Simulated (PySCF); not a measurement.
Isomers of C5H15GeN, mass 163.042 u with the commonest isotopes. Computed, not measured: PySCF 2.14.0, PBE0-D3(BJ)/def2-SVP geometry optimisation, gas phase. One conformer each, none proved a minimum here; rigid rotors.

Question: Order these by radius of gyration √(Σ m r²/M), smallest first.
A. `[CH3:1][CH2:2][CH2:3][GeH2:4][N:5]([CH3:6])[CH3:7]` with C1–C2–C3–Ge4 -178°, C2–C3–Ge4–N5 55°, C3–Ge4–N5–C6 56°
B. `[CH3:1][CH2:2][CH2:3][CH2:4][N:5]([CH3:6])[GeH3:7]` with C1–C2–C3–C4 179°, C2–C3–C4–N5 174°, C3–C4–N5–C6 -172°
C. `[CH3:1][CH:2]([CH3:3])[GeH2:4][N:5]([CH3:6])[CH3:7]` with C1–C2–Ge4–N5 -53°, C2–Ge4–N5–C6 -58°
D. `[CH3:1][CH2:2][CH2:3][CH2:4][CH2:5][NH:6][GeH3:7]` with C1–C2–C3–C4 180°, C2–C3–C4–C5 180°, C3–C4–C5–N6 -179°, C4–C5–N6–Ge7 162°

Answer: C (1.862 Å), A (1.997 Å), B (2.253 Å), D (2.924 Å).

Question: Order these by out-of-plane moment Σ m c² = (Ia + Ib − Ic)/2, largest first.
A. `[CH3:1][NH:2][GeH2:3][C:4]([CH3:5])([CH3:6])[CH3:7]` with C1–N2–Ge3–C4 165°
B. `[CH3:1][CH:2]([CH3:3])[GeH2:4][N:5]([CH3:6])[CH3:7]` with C1–C2–Ge4–N5 -53°, C2–Ge4–N5–C6 -58°
C. `[CH3:1][CH:2]([CH3:3])[CH2:4][N:5]([CH3:6])[GeH3:7]` with C1–C2–C4–N5 60°, C2–C4–N5–C6 -165°
D. `[CH3:1][CH2:2][CH2:3][GeH2:4][N:5]([CH3:6])[CH3:7]` with C1–C2–C3–Ge4 -178°, C2–C3–Ge4–N5 55°, C3–Ge4–N5–C6 56°
E. `[CH3:1][CH2:2][CH2:3][CH2:4][CH2:5][NH:6][GeH3:7]` with C1–C2–C3–C4 180°, C2–C3–C4–C5 180°, C3–C4–C5–N6 -179°, C4–C5–N6–Ge7 162°

Answer: A (61.63 u·Å²), C (57.87 u·Å²), B (50.51 u·Å²), D (47.10 u·Å²), E (13.93 u·Å²).

Question: Order these by rotational constant C, largest first.
A. `[CH3:1][CH2:2][CH2:3][GeH2:4][N:5]([CH3:6])[CH3:7]` with C1–C2–C3–Ge4 -178°, C2–C3–Ge4–N5 55°, C3–Ge4–N5–C6 56°
B. `[CH3:1][CH2:2][CH2:3][CH2:4][CH2:5][NH:6][GeH3:7]` with C1–C2–C3–C4 180°, C2–C3–C4–C5 180°, C3–C4–C5–N6 -179°, C4–C5–N6–Ge7 162°
C. `[CH3:1][CH:2]([CH3:3])[GeH2:4][N:5]([CH3:6])[CH3:7]` with C1–C2–Ge4–N5 -53°, C2–Ge4–N5–C6 -58°
D. `[CH3:1][NH:2][GeH2:3][C:4]([CH3:5])([CH3:6])[CH3:7]` with C1–N2–Ge3–C4 165°
E. `[CH3:1][CH2:2][CH2:3][CH2:4][N:5]([CH3:6])[GeH3:7]` with C1–C2–C3–C4 179°, C2–C3–C4–N5 174°, C3–C4–N5–C6 -172°

Answer: D (1023 MHz), C (981.6 MHz), A (837.6 MHz), E (621.2 MHz), B (366.1 MHz).

```csv
SMILES,point group,Ia (u·Å²),Ib (u·Å²),Ic (u·Å²),κ,μa (D),μb (D),μc (D)
CC[CH2][GeH2][N](C)C,C1,192.40,505.17,603.38,-0.82,0.30,0.26,0.26
CC(C)C[N](C)[GeH3],C1,199.57,514.30,598.15,-0.84,0.14,0.29,0.29
CCCCC[NH][GeH3],C1,46.62,1361.62,1380.38,-1.00,0.49,0.19,0.67
CCCC[N](C)[GeH3],C1,177.60,663.47,813.49,-0.87,0.37,0.33,0.25
C[CH](C)[GeH2][N](C)C,C1,167.35,448.53,514.85,-0.86,0.16,0.39,0.29
C[NH][GeH2][C](C)(C)C,C1,163.89,453.33,493.95,-0.91,0.08,0.41,0.61
```

Time and hardware: 6 timed runs behind this (PBE0-D3(BJ)/def2-SVP geometry optimisation; inputs of 22 atoms) took 2.6 to 4.5 min of wall time each (median 3.5 min), on one thread of various Arm Neoverse and Intel Xeon processors. The hosts were shared with other jobs, which can slow a run.
